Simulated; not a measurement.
The numbers below are computed, except where a source is named.
All-electron atom: Mo4+ in [Kr] 4d2 (the NIST ground configuration). Code: a radial shooting solver on a logarithmic mesh with Libxc functionals. Model: scalar-relativistic Kohn-Sham, RPBE, spin-polarised, spherical densities, finite nucleus; open shells are filled with parallel spins first (spin-orbit coupling, left out, can overturn this in heavy ions); Fermi nuclear charge, rms radius 4.4091 fm.

Normalised radial functions P(r) = r R(r), r in bohr:

```
   r/bohr * 4p down, o 4d up, + 4d down (the largest magnitude, 1.04, reaches the edge; | marks zero, & curves that meet)
 0.002775                             &
 0.003179                             &
 0.003672                             &
 0.004207                             &
 0.004819                             &
 0.005566                             &
 0.006377                             &
 0.007364                             &
 0.008437                             &*
 0.009744                             &*
  0.01116                             &*
  0.01289                             &*
  0.01477                             & *
  0.01692                             & *
  0.01954                             & *
  0.02239                             &  *
  0.02586                             &   *
  0.02963                             &   *
  0.03421                             &    *
   0.0392                             |&    *
  0.04527                             |&     *
  0.05186                             |&      *
  0.05942                             |&      *
  0.06862                             | &      *
  0.07862                             |  &     *
   0.0908                             |  &     *
    0.104                             |   &   *
   0.1201                             |     &
   0.1376                             |   *  &
    0.159                             *       &
   0.1821                         *   |        &
   0.2086                      *      |         &
    0.241                  *          |          &
   0.2761               *             |          &
   0.3188               *             |         &
   0.3653                *            |        &
   0.4218                    *        |     &
   0.4833                         *   | &
   0.5582                           & |   *
   0.6395                      &      |          *
   0.7326                 &           |                 *
   0.8461             &               |                       *
   0.9694         &                   |                          *
    1.119       &                     |                          *
    1.283      &                      |                        *
    1.481       &                     |                    *
    1.697         &                   |               *
     1.96             &               |          *
    2.245                &            |      *
    2.572                    &        |   *
    2.971                       &     | *
    3.404                         &   |*
    3.931                           & *
    4.504                            &*
    5.201                             &
    5.959                             &
    6.882                             &
    7.884                             &
```

4p down: eigenvalue -83.628 eV, 2 radial nodes at r = 0.160, 0.522 bohr, <r> = 1.19 bohr, 90 % of the charge inside 1.75 bohr. 4d up: eigenvalue -47.103 eV, 1 radial node at r = 0.524 bohr, <r> = 1.51 bohr, 90 % of the charge inside 2.30 bohr. 4d down (empty): eigenvalue -45.212 eV, 1 radial node at r = 0.523 bohr, <r> = 1.52 bohr, 90 % of the charge inside 2.33 bohr.

Run time: the calculation behind this took 0.19 s on one thread (processor not recorded).
